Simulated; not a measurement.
Values are calculated unless marked as measured or tabulated.
Q: These are the eigenvalues of the occupied orbitals of an atom or ion with whole-number occupations (hartree). Code: a radial shooting solver on a logarithmic mesh with Libxc functionals. Model: scalar-relativistic Kohn-Sham, exchange-only LDA, spin-polarised, spherical densities, finite nucleus; Fermi nuclear charge, rms radius of each element as measured or else 0.836 A^(1/3) + 0.57 fm.

1s up: -5646.573
1s down: -5646.572
2s up: -1105.314
2s down: -1105.314
2p up: -876.0730
2p down: -876.0728
3s up: -289.1358
3s down: -289.1358
3p up: -227.0728
3p down: -227.0728
3d up: -182.3519
3d down: -182.3518
4s up: -78.64985
4s down: -78.64967
4p up: -58.47756
4p down: -58.47734
4d up: -41.44582
4d down: -41.44558
4f up: -24.54389
4f down: -24.54372
5s up: -18.83457
5s down: -18.83454
5p up: -12.27885
5p down: -12.27878
5d up: -6.35331
5d down: -6.35302
6s up: -3.15821
6s down: -3.15587
6p up: -1.65733
6p down: -1.64819
5f up: -0.98594
5f down: -0.98346
7s up: -0.66707

Which element is it, and in what charge state? The configuration may be excited. Open shells, if any, are filled with parallel spins first.

A: Z = 103, lawrencium, charge +2: Lr2+ in [Rn] 5f14 7s1. The list shows which subshells hold electrons but not how many an open one holds; the 1s level, -5646.6 hartree, gives Z - s = 106.3 by -(Z - s)^2/2, which with screening and relativity narrows Z to a few neighbours, and the depths of the outer levels then fix element, charge and occupations together.

Timing: the calculation behind this took 2.6 s on one thread (processor not recorded).
